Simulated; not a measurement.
Reactions of GaGeH$_{5}$Te, SMILES `[GaH2][Te][GeH3]`.

Calculated with an electronic-structure code (gas phase, PBE0-D4/def2-TZVP geometries, no zero-point term in ΔE). CCSD(T)/CBS is the MP2 limit (def2-TZVPP, def2-QZVPP) plus CCSD(T) − MP2 in def2-TZVPP, frozen cores. This one scheme is used for every species, atoms too. For atomizations the MP2-based limit and the directly extrapolated one differ by several kJ/mol either way, and by 10 to 25 for some Ge, Se and Sn compounds, so smaller differences from it don't rank the levels. Open shells (•) are unrestricted, without spin–orbit coupling. Spin–orbit coupling would lower the free atoms: clearly for Ga, Ge; strongly for Te. def2 core potentials past Kr. For Br, Ga, Ge, Te outer-core shells are correlated without core-valence functions, so the limit isn't a true one: a few kJ/mol of doubt a bond, and 10 to 20 or more in all where bonds break to atoms. Scalar relativity is left out up to krypton. Each species was taken in one conformer, which may not be the lowest.

Task: Order these by ΔE at CCSD(T)/CBS, lowest first. (Best estimate.)
A. `[GaH2][Te][GeH3]` + `[OH][GeH3]` → `[GaH2][O][GeH3]` + `[GeH3][TeH]`
B. `[GaH2][Te][GeH3]` → Ga• + Ge• + 5 H• + Te•
C. `[GaH2][Te][GeH3]` + H₂ → `[GeH3][TeH]` + `[GaH3]`
D. `[GaH2][Te][GeH3]` + ethylene → `C=C[Te][GeH3]` + `[GaH3]`
E. `[GaH2][Te][GeH3]` + `BC[SiH2]F` → `B[CH]([GaH2])[SiH2]F` + `[GeH3][TeH]`
F. `[GaH2][Te][GeH3]` + HBr → `[GaH2][Br]` + `[GeH3][TeH]`
G. `[GaH2][Te][GeH3]` + GeH₄ → `[GeH3][Te][GeH3]` + `[GaH3]`

Result: F (-9.3 kJ/mol), A (+50.5 kJ/mol), G (+64.7 kJ/mol), E (+94.1 kJ/mol), C (+117.1 kJ/mol), D (+165.8 kJ/mol), B (+1942.0 kJ/mol).

Largest T1 diagnostic: 0.014, for `[GaH2][O][GeH3]`.

Wall-clock times of runs on species here (2 to 12 atoms): PBE0-D4/def2-TZVPP single point (14 runs), 0.05 to 5 s each; PBE0-D4/def2-TZVP vibrational analysis (13 runs), 0.15 s to 3.1 min each. They ran on 2 to 4 threads of various AMD EPYC, Arm Neoverse and Intel Xeon processors (where recorded). Some hosts were shared, and the program was a development build.
